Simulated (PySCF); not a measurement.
GaMe2(OAc), C₄H₉GaO₂.
Bonds: Ga1–C2, Ga1–C6, Ga1–O10, Ga1–O13, O10–C11, C11–C12, C11–O13. Hydrogens: H3, H4, H5 on C2; H7, H8, H9 on C6; H14, H15, H16 on C12.

Computed by this run: PySCF, PBE0-D3(BJ)/def2-SVP geometry optimisation, gas phase; density fitting, grid level 1; the optimiser is geomeTRIC in internal coordinates, started from a GFN2-xTB structure with every atom displaced at random (about 0.03 Å).

Step 3: E = -60740.2313 eV
```
atom  x, y, z in Å  |  force x, y, z in eV/Å
Ga1     0.8011   -0.0375    0.5768    0.059  -0.019  -0.033
C2      0.3428   -0.0446    2.4771   -0.007   0.066   0.052
H3     -0.7473    0.0519    2.5928    0.018  -0.017   0.002
H4      0.8177    0.7969    3.0065    0.005  -0.026  -0.020
H5      0.6618   -0.9748    2.9710    0.013  -0.015  -0.020
C6      2.4396    0.0042   -0.4934   -0.011   0.054   0.051
H7      2.1773   -0.0912   -1.5570    0.018  -0.028  -0.007
H8      3.1418   -0.7991   -0.2275    0.003  -0.017   0.007
H9      2.9566    0.9670   -0.3564    0.016  -0.013   0.009
O10    -0.5828    1.0681   -0.4349    0.148   0.039   0.141
C11    -1.1191   -0.0105   -0.8158   -0.095  -0.140  -0.062
C12    -2.3446    0.0299   -1.6664    0.037  -0.158  -0.045
O13    -0.6084   -1.1098   -0.4366   -0.102   0.268  -0.066
H14    -2.3590    0.9496   -2.2637   -0.019  -0.016   0.009
H15    -3.2224    0.0286   -1.0026   -0.030  -0.003  -0.017
H16    -2.3893   -0.8625   -2.3036   -0.054   0.025  -0.001
```

Step 4: E = -60740.2365 eV
```
atom  x, y, z in Å  |  force x, y, z in eV/Å
Ga1     0.7961   -0.0293    0.5747    0.018  -0.020  -0.024
C2      0.3545   -0.0440    2.4816   -0.027   0.061   0.014
H3     -0.7338    0.0551    2.6118    0.021  -0.014  -0.002
H4      0.8391    0.7908    3.0127    0.009  -0.026  -0.025
H5      0.6749   -0.9801    2.9633    0.018  -0.016  -0.016
C6      2.4427    0.0026   -0.4840   -0.003   0.043   0.032
H7      2.1904   -0.0908   -1.5502    0.015  -0.021  -0.008
H8      3.1350   -0.8086   -0.2135   -0.010  -0.005   0.011
H9      2.9696    0.9595   -0.3420    0.009  -0.014   0.011
O10    -0.5879    1.0822   -0.4323   -0.046   0.077  -0.013
C11    -1.1297    0.0088   -0.8249    0.067  -0.201   0.083
C12    -2.3556    0.0247   -1.6775    0.041   0.033   0.007
O13    -0.6160   -1.0886   -0.4460   -0.081   0.110  -0.055
H14    -2.3869    0.9399   -2.2807   -0.017   0.003  -0.005
H15    -3.2363    0.0141   -1.0171   -0.007   0.003  -0.001
H16    -2.3905   -0.8702   -2.3095   -0.007  -0.012  -0.009
```

**Question.** Estimate the geometry and energy of step 5. (The exact step hangs on the optimiser's Hessian estimate; all steps are aligned on step 4, rigid shifts and turns removed.)

**Answer.** E = -60740.2386 eV, largest force 0.105 eV/Å
```
atom  x, y, z in Å  |  force x, y, z in eV/Å
Ga1     0.7911   -0.0247    0.5710   -0.010   0.005  -0.060
C2      0.3618   -0.0419    2.4785   -0.024   0.010   0.012
H3     -0.7248    0.0544    2.6196    0.005  -0.006   0.007
H4      0.8531    0.7900    3.0059    0.013  -0.003  -0.004
H5      0.6893   -0.9808    2.9506    0.011  -0.004  -0.006
C6      2.4447    0.0034   -0.4751    0.006   0.016   0.009
H7      2.2062   -0.0947   -1.5442    0.013  -0.006  -0.002
H8      3.1287   -0.8113   -0.1936   -0.007  -0.005   0.012
H9      2.9770    0.9564   -0.3285    0.003  -0.006   0.006
O10    -0.5997    1.0868   -0.4335   -0.042   0.017  -0.007
C11    -1.1381    0.0109   -0.8270    0.060  -0.082   0.029
C12    -2.3624    0.0237   -1.6819   -0.005   0.038   0.012
O13    -0.6211   -1.0842   -0.4521   -0.029   0.031  -0.005
H14    -2.3999    0.9394   -2.2840   -0.001   0.004  -0.001
H15    -3.2446    0.0086   -1.0232   -0.001   0.002   0.002
H16    -2.3957   -0.8701   -2.3158    0.008  -0.012  -0.004
```

The energy changes by -0.0021 eV. The first-order estimate −F·Δx gives -0.0029 eV and the mean of the old and new forces, exact on a quadratic surface, -0.0022 eV. The step makes an angle of 80° with the force vector and moves no atom by more than 0.021 Å.

What follows is the cost of the whole optimisation. Time: 4.0 min wall; peak memory 0.64 GiB. Hardware: one thread, Intel Xeon at 2.50 GHz (x86_64), shared host.
